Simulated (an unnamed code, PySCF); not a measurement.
System: rubidium atom, Rb (charge 0, doublet).

Property: ionisation energy (to the singlet state of charge +1; each state is the SCF solution reached for its spin), in eV. Cores are frozen in MP2, double hybrids, RPA and coupled cluster. Open shells: UHF or UKS. Spin-orbit coupling is left out. Frozen are the shells of the preceding noble gas and the d and f shells that filled before the atom's block. The outer core of K, Ca and their heavier congeners is not correlated, a term that matters for these elements. Elements after Kr use the def2 effective core potentials (scalar-relativistic). CBS(X,Y): correlation extrapolated as X^-3; Hartree-Fock from the larger set. [CCSD(T)-MP2]/basis is that difference in the basis named.

| level | program | ionisation energy (eV) |
|---|---|---|
| HF/def2-SVPD | unnamed code | 3.81 |
| B3LYP/def2-TZVPD | unnamed code | ? |
| BHLYP/def2-TZVPD | unnamed code | ? |
| M06-2X/def2-TZVPD | PySCF | ? |
| CAM-B3LYP/def2-TZVPD | unnamed code | ? |
| B2PLYP/def2-TZVPD | unnamed code | ? |
| MP2/def2-SVPD | unnamed code | 3.81 |
| MP2/def2-QZVPPD | unnamed code | 3.80 |
| MP2/CBS(def2-TZVPPD,def2-QZVPPD) | unnamed code | 3.80 |
| RI-MP2/def2-TZVPPD | unnamed code | 3.80 |
| RI-MP2/def2-QZVPPD | unnamed code | 3.80 |
| SCS-MP2/def2-SVPD | unnamed code | 3.81 |
| SCS-MP2/def2-QZVPPD | unnamed code | 3.80 |
| CCSD/def2-QZVPPD | unnamed code | 3.80 |
| CCSD/CBS(def2-TZVPPD,def2-QZVPPD) | unnamed code | 3.80 |
| CCSD(T)/def2-SVPD | unnamed code | 3.81 |
| CCSD(T)/def2-TZVPPD | unnamed code | 3.80 |
| RI-MP2/CBS(def2-TZVPPD,def2-QZVPPD)+[CCSD(T)-MP2]/def2-SVPD | unnamed code | 3.80 |
| RI-MP2/CBS(def2-TZVPPD,def2-QZVPPD)+[CCSD(T)-MP2]/def2-TZVPPD | unnamed code | 3.80 |
| RI-MP2/CBS(def2-TZVPPD,def2-QZVPPD)+[CCSD(T)-MP2]/def2-QZVPPD | unnamed code | 3.80 |

**Question.** Complete the blanks.

**Answer.** 
- B3LYP/def2-TZVPD, ionisation energy (eV): 4.33
- BHLYP/def2-TZVPD, ionisation energy (eV): 4.15
- M06-2X/def2-TZVPD, ionisation energy (eV): 4.12
- CAM-B3LYP/def2-TZVPD, ionisation energy (eV): 4.25
- B2PLYP/def2-TZVPD, ionisation energy (eV): 4.07

The unnamed code is a quantum-chemistry and plane-wave program.
